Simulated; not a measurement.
Reactions of C5H5NO (`Oc1cccnc1`).

Program: an electronic-structure code. Geometries: PBE0-D4/def2-TZVP. ΔE: electronic, gas phase. CCSD(T)/CBS is the MP2 limit (def2-TZVPP, def2-QZVPP) plus CCSD(T) − MP2 in def2-TZVPP, frozen cores. This one scheme is used for every species, atoms too. DFT in def2-TZVPP. Open shells (•) are unrestricted, without spin–orbit coupling. Spin–orbit coupling would lower the free atoms: a little for C, O. One conformer a species, not always the lowest.

```json
{"reaction": "`Oc1cccnc1` → `O=Cc1ccc[nH]1`", "B2PLYP (kJ/mol)": "-1", "HF/CBS(def2) (kJ/mol)": "8", "B97M-V (kJ/mol)": "1", "CCSD(T)/CBS(def2) (kJ/mol)": "4"}
{"reaction": "`Oc1cccnc1` + NH₃ → `Nc1cccnc1` + H₂O", "B2PLYP (kJ/mol)": "-14", "HF/CBS(def2) (kJ/mol)": "-10", "B97M-V (kJ/mol)": "-9", "CCSD(T)/CBS(def2) (kJ/mol)": "-18"}
{"reaction": "`Oc1cccnc1` → `Oc1ccccn1`", "B2PLYP (kJ/mol)": "-41", "HF/CBS(def2) (kJ/mol)": "-49", "B97M-V (kJ/mol)": "-43", "CCSD(T)/CBS(def2) (kJ/mol)": "-42"}
{"reaction": "`Oc1cccnc1` → `[O-][n+]1ccccc1`", "B2PLYP (kJ/mol)": "156", "HF/CBS(def2) (kJ/mol)": "203", "B97M-V (kJ/mol)": "151", "CCSD(T)/CBS(def2) (kJ/mol)": "163"}
{"reaction": "`Oc1cccnc1` → 5 C• + 5 H• + N• + O•", "B2PLYP (kJ/mol)": "5579", "HF/CBS(def2) (kJ/mol)": "3937", "B97M-V (kJ/mol)": "5639", "CCSD(T)/CBS(def2) (kJ/mol)": "5595"}
{"reaction": "`Oc1cccnc1` → `Oc1ccncc1`", "B2PLYP (kJ/mol)": "-10", "HF/CBS(def2) (kJ/mol)": "-18", "B97M-V (kJ/mol)": "-11", "CCSD(T)/CBS(def2) (kJ/mol)": "-11"}
{"reaction": "`Oc1cccnc1` + H–F → `Fc1cccnc1` + H₂O", "B2PLYP (kJ/mol)": "12", "HF/CBS(def2) (kJ/mol)": "4", "B97M-V (kJ/mol)": "9", "CCSD(T)/CBS(def2) (kJ/mol)": "15"}
```

Largest T1 diagnostic: 0.018, for `[O-][n+]1ccccc1`.

Wall times of runs on species here (2 to 13 atoms): CCSD(T)/def2-QZVPP single point (3 runs), 0.75 to 10 s each on 2 threads; PBE0-D4/def2-TZVP vibrational analysis (10 runs), 0.8 s to 4.9 min each on 2 to 4 threads, plus one NVIDIA H100 GPU for 2 of the runs. They ran on various AMD EPYC, Arm Neoverse and Intel Xeon processors (where recorded). Some hosts and some GPUs were shared, so the times are rough. The program was a development build.
